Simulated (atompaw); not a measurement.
# Scattering properties, PAW (atompaw) potential for V

* Element: V
* Generator: atompaw 4.2.0.5
* Type: PAW
* Functional: PBE
* Relativity: scalar-relativistic
* Frozen core: [Ne]
* Valence charge: 13
* Reference configuration: 3s2 3p6 3d3 4s1 4p1
* Partial waves: 3s (bound): rc 1.00 bohr; 4s (bound): rc 2.10 bohr; 3p (bound): rc 1.65 bohr; 4p (bound): rc 2.10 bohr; 3d (bound): rc 2.10 bohr; 3d channel at 4.9 Ry: rc 2.10 bohr
* Local potential: bessel scheme, radius 1.80 bohr
* Core correction: smooth core density matched at 1.40 bohr
* Augmentation charge: sinc compensation charge, radius 1.90 bohr; PAW radius 2.10 bohr; waves and projectors: custom rrkj vanderbiltortho

The phase is arctan(r·u′/u) with u = r·R(r), unwrapped; energies in Ry, scanned from -7 to 5 Ry. A pole is an energy at which the radial function vanishes at the test radius. The pseudo phase is shifted by a multiple of π to meet the all-electron one at the reference energy, and phase errors are pseudo minus all-electron; the curves can meet again beyond the range given. Levels narrower than the energy grid can be missing from the lists of poles.

```
channel  radius (bohr)  reference energy (Ry)  poles, all-electron  poles, pseudo  unbroken range about the reference energy with phases within 0.05 rad  phase error 1 Ry above the reference energy (rad)
      s           2.12                  -0.41          -5.16, 4.80          -5.16                                                        the whole range                                             +0.006
      p           2.12                  -0.15                -3.14          -3.14                                                        the whole range                                             +0.001
      d           2.12                  -0.48                 0.04           0.12                                                            -0.7 to 0.5                                             +0.050
```

Phases in the p channel:

```
E (Ry)  all-electron  pseudo
 -7.00         1.372   1.372
 -6.76         1.367   1.367
 -6.52         1.362   1.362
 -6.28         1.356   1.356
 -6.04         1.350   1.350
 -5.80         1.342   1.343
 -5.56         1.334   1.334
 -5.32         1.324   1.324
 -5.08         1.312   1.312
 -4.84         1.298   1.298
 -4.60         1.278   1.278
 -4.36         1.251   1.251
 -4.12         1.206   1.206
 -3.88         1.114   1.114
 -3.64         0.786   0.787
 -3.40        -1.048  -1.048
 -3.16        -1.560  -1.560
 -2.92        -1.676  -1.676
 -2.68        -1.732  -1.732
 -2.44        -1.767  -1.767
 -2.20        -1.795  -1.795
 -1.96        -1.820  -1.820
 -1.72        -1.844  -1.844
 -1.48        -1.868  -1.868
 -1.24        -1.894  -1.893
 -1.00        -1.922  -1.922
 -0.76        -1.955  -1.955
 -0.52        -1.993  -1.993
 -0.28        -2.039  -2.039
 -0.04        -2.096  -2.096
  0.20        -2.170  -2.170
  0.44        -2.268  -2.267
  0.68        -2.400  -2.400
  0.92        -2.586  -2.584
  1.16        -2.840  -2.837
  1.40        -3.162  -3.156
  1.64        -3.500  -3.492
  1.88        -3.790  -3.781
  2.12        -4.007  -3.999
  2.36        -4.163  -4.155
  2.60        -4.276  -4.268
  2.84        -4.359  -4.352
  3.08        -4.423  -4.416
  3.32        -4.474  -4.467
  3.56        -4.514  -4.508
  3.80        -4.548  -4.541
  4.04        -4.577  -4.570
  4.28        -4.601  -4.594
  4.52        -4.622  -4.615
  4.76        -4.641  -4.634
  5.00        -4.659  -4.650
```

The atompaw run behind this took 12 s of wall time on one thread (processor not recorded).
